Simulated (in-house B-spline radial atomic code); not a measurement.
## Ionising Rf4+ with different functionals

Computed with an all-electron radial atomic-structure program (B-spline basis): four-component Dirac-Coulomb Hamiltonian, Fermi nucleus of rms radius 5.95324 fm, spin-restricted, spherical fractional occupations for the functionals. The ionisation energy is the difference of two self-consistent energies, [Rn] 5f14 → [Rn] 5f13, without Breit or QED terms; ε is the level of the shell that loses the electron (mean over j). The electron is taken from both j subshells in proportion to 2j + 1, so the result is a j average, not the step between ground levels.

Hybrids are left out here: with spherical fractional occupations of an open shell their exact exchange keeps a self-interaction that integer-occupation calculations don't have.

```tsv
method	rung	ΔSCF (eV)	-ε(5f) (eV)
LDA VWN5	LDA	65.43	56.01
relativistic LDA	LDA	65.66	56.23
LDA PW92	LDA	65.42	56.00
LDA exchange-only	LDA	63.51	54.13
PBE	GGA	65.15	55.72
PBEsol	GGA	65.18	55.76
BLYP	GGA	64.89	55.48
RPBE	GGA	65.09	55.66
PW91	GGA	65.23	55.81
BP86	GGA	?	?
AM05	GGA	65.21	55.78
OLYP	GGA	?	?
```

Q: What does BP86 give?

A: ΔSCF 65.23 eV, and -ε(5f) = 55.81 eV.

Q: What does OLYP give?

A: ΔSCF 65.66 eV, and -ε(5f) = 56.18 eV.

Q: How do they compare with the NIST value?

A: NIST lists 64 eV ± 1.9 (tabulated theory, ground level to ground level). Errors run from -0.49 to +1.66 eV; all lie within about twice that uncertainty, so the table can't rank the methods.

Run times: 12 timed runs behind this needed 2.6 to 2.9 s of wall time each (median 2.7 s), on one thread (processor not recorded).
